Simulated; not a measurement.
Values are calculated unless marked as measured or tabulated.
Cd II, 47 electrons, occupied as [Kr] 4d10 5s1.

Level of theory: Dirac Kohn-Sham, BLYP, spin-unpolarised, spherical densities, finite nucleus; Fermi nuclear charge, rms radius 4.6087 fm (a radial shooting solver on a logarithmic mesh with Libxc functionals).

Energy parts (hartree):
total: -5596.16555
kinetic: 5868.24804
electron-nucleus: -13561.64450
Hartree: 2252.29974
exchange-correlation: -155.06883

Orbitals (lengths in bohr, moments of r in powers of bohr; r(90%) holds 90 % of the orbital's charge):
| orbital | occ. | eigenvalue (hartree) | <1/r> | r(90%) | <r> |
|---|---|---|---|---|---|
| 1s1/2 | 2 | -974.6397 | 50.64 | 0.0546 | 0.03040 |
| 2s1/2 | 2 | -144.9318 | 11.69 | 0.203 | 0.1313 |
| 2p1/2 | 2 | -134.9634 | 11.68 | 0.182 | 0.1112 |
| 2p3/2 | 4 | -127.8868 | 10.94 | 0.189 | 0.1164 |
| 3s1/2 | 2 | -27.26448 | 4.104 | 0.528 | 0.3582 |
| 3p1/2 | 2 | -23.26863 | 4.011 | 0.527 | 0.3495 |
| 3p3/2 | 4 | -22.00518 | 3.831 | 0.542 | 0.3605 |
| 3d3/2 | 4 | -14.92805 | 3.671 | 0.526 | 0.3327 |
| 3d5/2 | 6 | -14.67127 | 3.624 | 0.531 | 0.3362 |
| 4s1/2 | 2 | -4.20937 | 1.583 | 1.28 | 0.8788 |
| 4p1/2 | 2 | -2.92780 | 1.461 | 1.39 | 0.9388 |
| 4p3/2 | 4 | -2.71278 | 1.403 | 1.43 | 0.9700 |
| 4d3/2 | 4 | -0.76440 | 1.070 | 2.01 | 1.264 |
| 4d5/2 | 6 | -0.73844 | 1.054 | 2.05 | 1.283 |
| 5s1/2 | 1 | -0.48371 | 0.4822 | 3.94 | 2.653 |

The highest occupied level is 5s1/2 at -13.162 eV. Summed over all electrons, <r^2> = 38.49 bohr^2, which gives a Langevin (diamagnetic) susceptibility term of -30.5 x 10^-6 cm^3/mol. For comparison, the ionisation energy in NIST's Atomic Spectra Database is 16.908 eV (measured). In exact Kohn-Sham theory the highest level is minus the ionisation energy, but local and semilocal functionals leave it too shallow, through self-interaction and a potential that decays too fast; potentials with the right tail come closer. The electron density at the nucleus is 1.596e+05 e/bohr^3.

Beside tabulated values, note that spin-unpolarised runs miss the spin-polarisation part of the exchange energy of open shells.

The calculation behind this took 0.16 s on one thread (processor not recorded).
